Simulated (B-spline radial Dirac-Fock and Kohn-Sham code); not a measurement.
Magnetic form factor of the 5f shell of No⁸⁺

System: nobelium as No⁸⁺, configuration [Rn] 5f8.

Method: Dirac-Fock orbitals of the configuration average with a finite nucleus. Computed with a B-spline atomic structure program. ⟨j_K⟩ is the integral of the 5f radial density with the spherical Bessel function j_K(4πsr), s = sin θ/λ.

Hund's rules give S = 3, L = 3, J = 6 for 5f8, so g = 1.500, and the dipole approximation is F = ⟨j0⟩ + C₂⟨j2⟩ with C₂ = (2 − g)/g = 0.333.

```tsv
s (Å⁻¹)	⟨j0⟩	⟨j2⟩	⟨j4⟩	⟨j6⟩	F (dipole)
0	1.0000	0.0000	0.0000	0.0000	1.0000
0.05	0.9836	0.0065	0.0000	0.0000	0.9858
0.06	0.9765	0.0093	0.0000	0.0000	0.9796
0.07	0.9682	0.0126	0.0001	0.0000	0.9724
0.09	0.9479	0.0206	0.0002	0.0000	0.9548
0.11	0.9232	0.0302	0.0004	0.0000	0.9333
0.14	0.8785	0.0473	0.0010	0.0000	0.8943
0.16	0.8443	0.0601	0.0016	0.0000	0.8643
0.2	0.7673	0.0880	0.0037	0.0001	0.7966
0.24	0.6823	0.1171	0.0070	0.0003	0.7214
0.3	0.5485	0.1588	0.0150	0.0009	0.6014
0.36	0.4177	0.1932	0.0264	0.0023	0.4821
0.44	0.2635	0.2217	0.0460	0.0059	0.3374
0.54	0.1187	0.2271	0.0731	0.0138	0.1944
0.65	0.0235	0.2016	0.0990	0.0264	0.0907
0.8	-0.0236	0.1407	0.1178	0.0465	0.0233
0.97	-0.0163	0.0720	0.1139	0.0654	0.0077
1.18	0.0135	0.0173	0.0857	0.0751	0.0192
1.44	0.0339	-0.0050	0.0444	0.0671	0.0322
```

Radial moments of the shell: ⟨r²⟩ = 0.8956, ⟨r⁴⟩ = 1.317, ⟨r⁶⟩ = 2.964 in powers of bohr.
